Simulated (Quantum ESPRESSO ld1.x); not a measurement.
Results of a calculation; reference values are marked as such.
At IV, configuration [Hg] 6p2. Code: ld1.x of Quantum ESPRESSO 7.5. Model: non-relativistic Kohn-Sham, PBE, spin-unpolarised, spherical densities, point nucleus; relativity is left out, which matters for an element this heavy.

Normalised radial functions P(r) = r R(r), r in bohr:

| r | 4p |
|---|---|
| 0.0005904 | 0.0011 |
| 0.0007938 | 0.0019 |
| 0.001076 | 0.0035 |
| 0.001446 | 0.0062 |
| 0.00196 | 0.0111 |
| 0.002636 | 0.0195 |
| 0.003543 | 0.0339 |
| 0.004802 | 0.0591 |
| 0.006457 | 0.0994 |
| 0.00875 | 0.1651 |
| 0.01176 | 0.2611 |
| 0.01582 | 0.3932 |
| 0.02144 | 0.5564 |
| 0.02882 | 0.7018 |
| 0.03906 | 0.7463 |
| 0.05252 | 0.5618 |
| 0.07061 | 0.0684 |
| 0.09569 | -0.6375 |
| 0.1287 | -1.0771 |
| 0.1744 | -0.7063 |
| 0.2344 | 0.4695 |
| 0.3152 | 1.6010 |
| 0.4271 | 1.7702 |
| 0.5743 | 1.0881 |
| 0.7783 | 0.3742 |
| 1.046 | 0.0707 |
| 1.407 | 0.0063 |
| 1.907 | 0.0002 |
| 2.563 | 0.0000 |
| 3.474 | 0.0000 |
| 4.671 | 0.0000 |
| 6.28 | 0.0000 |

4p: eigenvalue -731.92 eV, 2 radial nodes at r = 0.0729, 0.211 bohr, <r> = 0.408 bohr, 90 % of the charge inside 0.589 bohr.

The calculation behind this needed 0.64 s on one thread (processor not recorded).
